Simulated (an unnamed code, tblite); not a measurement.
Cost and result up the ladder for RuCO tetraethynylporphyrin (C₂₉H₁₂N₄ORu) (47 atoms). Total charge 0; singlet. Geometry: PBE-D4/def2-SVP.

```tsv
atom	x (Å)	y (Å)	z (Å)
C1	3.791	-4.350	-2.059
C2	3.041	-3.474	-1.643
C3	2.168	-2.452	-1.158
C4	1.847	-1.394	-2.043
C5	2.358	-1.272	-3.389
C6	1.827	-0.122	-3.913
C7	0.991	0.458	-2.888
N8	1.020	-0.327	-1.752
C9	0.265	1.665	-3.035
C10	0.354	2.337	-4.292
C11	0.431	2.915	-5.371
C12	-0.529	2.266	-2.028
C13	-1.233	3.518	-2.183
C14	-1.875	3.762	-0.996
C15	-1.562	2.660	-0.117
N16	-0.735	1.761	-0.760
C17	-2.030	2.541	1.214
C18	-2.886	3.574	1.706
C19	-3.620	4.461	2.128
C20	-1.702	1.488	2.102
C21	-2.155	1.404	3.471
C22	-1.621	0.255	3.996
C23	-0.842	-0.362	2.948
N24	-0.896	0.407	1.802
C25	-0.121	-1.572	3.093
C26	-0.190	-2.231	4.359
C27	-0.249	-2.797	5.445
C28	0.677	-2.171	2.088
C29	1.436	-3.386	2.266
C30	2.076	-3.632	1.078
C31	1.707	-2.567	0.176
N32	0.858	-1.681	0.810
H33	4.451	-5.123	-2.426
H34	3.046	-1.984	-3.857
H35	1.984	0.315	-4.905
H36	0.499	3.423	-6.323
H37	-1.221	4.127	-3.093
H38	-2.503	4.616	-0.721
H39	-4.268	5.242	2.499
H40	-2.796	2.145	3.958
H41	-1.730	-0.150	5.008
H42	-0.301	-3.296	6.403
H43	1.472	-3.964	3.195
H44	2.750	-4.456	0.821
Ru45	-0.077	-0.050	-0.031
C46	-1.486	-0.963	-0.602
O47	-2.417	-1.566	-0.980
```

The unnamed code on 2 threads of AMD EPYC 7R13 on a shared host and a share (18 GiB) of an NVIDIA H100 80GB HBM3; xTB runs through tblite. Times are rough, summed over both states, and most runs start from the orbitals of an earlier one. No level here is sound enough to serve as a yardstick. The other state is a triplet at its own geometry.

In the def2 sets Ru takes a core potential; there is no spin–orbit coupling. The xTB rows come from tblite. Single mean-field runs in def2-SVP are fitted with def2-universal-jkfit. HOMO above LUMO, or a gap near zero within one spin, warns that the state may not be the lowest or that an electron is smeared out.

Run but left out: HF/STO-3G (singlet: restricted singlet, unstable in another Hartree–Fock run and untested here).

xTB has no spin-polarisation term.

```json
{"level": "GFN1-xTB", "functions": "169", "triplet − singlet (eV)": "1.52", "remarks": "–"}
{"level": "revPBE-D4/def2-SVP", "functions": "567", "triplet − singlet (eV)": "1.54", "remarks": "gap within one spin near zero (triplet), restricted SCF unstable in HF (singlet)"}
{"level": "ωB97M-V/def2-SVP", "functions": "567", "triplet − singlet (eV)": "1.71", "remarks": "restricted SCF unstable in HF (singlet)"}
{"level": "B97M-V/def2-SVP", "functions": "567", "triplet − singlet (eV)": "1.62", "remarks": "restricted SCF unstable in HF (singlet)"}
{"level": "r2SCAN-D4/def2-SVP (with forces)", "functions": "567", "triplet − singlet (eV)": "1.53", "remarks": "restricted SCF unstable in HF (singlet)"}
{"level": "PBE-D4/def2-SVP (with forces)", "functions": "567", "triplet − singlet (eV)": "1.55", "remarks": "gap within one spin near zero (triplet), restricted SCF unstable in HF (singlet)"}
{"level": "GFN2-xTB", "functions": "157", "triplet − singlet (eV)": "1.45", "remarks": "–"}
{"level": "PBE0-D4/def2-SVP", "functions": "567", "triplet − singlet (eV)": "1.67", "remarks": "restricted SCF unstable in HF (singlet)"}
```

Q: Estimate how long each takes.

A: PBE0-D4/def2-SVP 30 s; revPBE-D4/def2-SVP 32 s; PBE-D4/def2-SVP (with forces) 37 s; r2SCAN-D4/def2-SVP (with forces) 43 s; B97M-V/def2-SVP 44 s; ωB97M-V/def2-SVP 57 s. On shared hardware such times vary by a factor of up to 3.
